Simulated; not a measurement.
Reactions of `[CH3][AlH][O]BN`.

Program: an electronic-structure code. Geometries: PBE0-D4/def2-TZVP. ΔE: electronic, gas phase. CBS: MP2 limit from def2 TZ/QZ plus the TZ coupled-cluster correction, frozen cores. This one scheme is used for every species, atoms too. No spin–orbit coupling; open shells (•) take unrestricted orbitals. Spin–orbit coupling would lower the free atoms: a little for Al, B, C, O. Each species was taken in one conformer, which may not be the lowest. Close contacts that the SMILES don't draw, and that count in the energies: S···Al 2.56 Å in `[CH3][AlH][O]CS`.

| reaction | CCSD/CBS(def2) (kJ/mol) | CCSD(T)/CBS(def2) (kJ/mol) |
| --- | --- | --- |
| `[CH3][AlH][O]BN` + H₂O → `NBO` + `[CH3][AlH][OH]` | 4 | 4 |
| `[CH3][AlH][O]BN` + `PS` → `NBPS` + `[CH3][AlH][OH]` | 115 | 110 |
| `[CH3][AlH][O]BN` + `O[SiH3]` → `[CH3][AlH][O][SiH3]` + `NBO` | -23 | -22 |
| `[CH3][AlH][O]BN` + `NCS` → `NBN` + `[CH3][AlH][O]CS` | 23 | 18 |
| `[CH3][AlH][O]BN` + H₂ → `BN` + `[CH3][AlH][OH]` | 94 | 96 |
| `[CH3][AlH][O]BN` → `B[NH][AlH][O]C` | 151 | 149 |
| `[CH3][AlH][O]BN` → Al• + B• + C• + 7 H• + N• + O• | 4495 | 4550 |
| `[CH3][AlH][O]BN` + `BC[SiH2]Cl` → `NBC[SiH2]Cl` + `B[O][AlH][CH3]` | -21 | -23 |
| `[CH3][AlH][O]BN` + `C[SiH2]O` → `[CH3][AlH][O][SiH2]C` + `NBO` | -23 | -22 |
| `[CH3][AlH][O]BN` + `N=CO` → `N=COBN` + `[CH3][AlH][OH]` | 15 | 13 |

Largest T1 diagnostic: 0.018, for Al•.

Wall times of runs on species here (2 to 14 atoms): PBE0-D4/def2-TZVP relaxation (21 runs), 0.15 s to 3.6 min each; PBE0-D4/def2-TZVP vibrational analysis (17 runs), 0.15 s to 3.6 min each. They ran on 2 to 4 threads of various AMD EPYC and Arm Neoverse processors (where recorded). Some hosts were shared with other jobs. The program was a development build.
